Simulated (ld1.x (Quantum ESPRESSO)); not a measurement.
# Cutoff test, Mn, TM

ld1.x (Quantum ESPRESSO) 7.5 input, shortened:

```
&input
   title='Mn', zed=25., rel=1, dft='REVPBE', iswitch=3,
   config='[Ar] 3d5 4s1.5 4p0.5'
 /
 &inputp
   pseudotype=2, tm=.true., lloc=0,
   nlcc=.true.
 /
3
3P  2  1   6.00   0.00  1.30  1.30  0.0
3D  3  2   5.00   0.00  1.15  1.15  0.0
3S  1  0   2.00   0.00  0.85  0.85  0.0
 &test
   configts(1)='3s2 3p6 3d5 4s1.5 4p0.5'
 /
```

Occupied shells without a wave of their own: 4p, 4s. They enter only through the test configuration that unscreens the potential, and ld1.x also counts them in the model core charge.

The pseudo-atom Hamiltonian at the reference potential is diagonalised in spherical Bessel functions j_l(qr) that vanish at 20 bohr, with q² up to the cutoff. All-electron valence levels (Ry): 3p -4.0755, 4p -0.1274, 3d -0.5540, 3s -6.3787, 4s -0.4096.

Problem. How do the lowest levels (Ry) of each channel move with the cutoff, and are there ghosts?

Solution.

```csv
cutoff (Ry),p #1,p #2,p #3,d #1,d #2,s #1,s #2,f #1,Σ f·Δε (mRy)
8,-1.6811,-0.0472,0.0505,0.0290,0.1092,-5.3294,-0.3207,0.0875,19559.3
15,-2.9459,-0.0845,0.0323,0.0275,0.1033,-5.4951,-0.3494,0.0875,11570.2
25,-3.7312,-0.1121,0.0244,0.0245,0.0920,-5.6190,-0.3545,0.0875,6574.1
35,-3.9947,-0.1235,0.0218,0.0165,0.0721,-5.9063,-0.3733,0.0875,4344.4
50,-4.0682,-0.1275,0.0209,-0.0617,0.0419,-6.2263,-0.3987,0.0875,2832.5
70,-4.0750,-0.1280,0.0208,-0.2644,0.0355,-6.3389,-0.4097,0.0875,1536.1
100,-4.0753,-0.1281,0.0208,-0.4846,0.0338,-6.3493,-0.4112,0.0875,410.4
140,-4.0755,-0.1281,0.0208,-0.5514,0.0335,-6.3647,-0.4120,0.0875,43.1
180,-4.0755,-0.1281,0.0208,-0.5538,0.0335,-6.3761,-0.4128,0.0875,6.8
260,-4.0755,-0.1281,0.0208,-0.5540,0.0335,-6.3779,-0.4130,0.0875,2.2
400,-4.0755,-0.1281,0.0208,-0.5540,0.0335,-6.3788,-0.4131,0.0875,0.0
```

Result: no extra level below or beside the all-electron valence levels (p, d, s, f tested); 10 mRy is reached at 180 Ry and 1 mRy at over 300 Ry.

ld1.x takes every shell without a wave as core, so the model core holds the 4p, 4s electrons as well and exchange and correlation see them twice. This cancels in the reference configuration, but the file is broken for other ones, and its errors say nothing about a proper core correction. Its largest configuration-test error is -1061 meV.

The calculation behind this took 2.5 s (wall time) on one thread (processor not recorded).
